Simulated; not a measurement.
CH4Si, SMILES `C=[SiH2]` (charge 0, multiplicity 1).

Z-matrix (Å, degrees):
```
Si
C 1 1.7009
H 2 1.0823 1 122.25
H 2 1.0823 3 115.50 1 180.00
H 1 1.4730 2 122.63 3 0.00
H 1 1.4730 5 114.74 2 180.00
```
Charge 0, multiplicity 1.

Q: Give the natural occupations of the active orbitals, the CASSCF energy and the corrected energy for frozen-core SC-NEVPT2@CASSCF(2e,2o)/cc-pVTZ // B3LYP-D3(BJ)/def2-TZVP.

A: 
```yaml
natural_occupations: 1.90, 0.10
CASSCF energy: -329.1107 Ha
corrected_energy: -329.3855 Ha
```
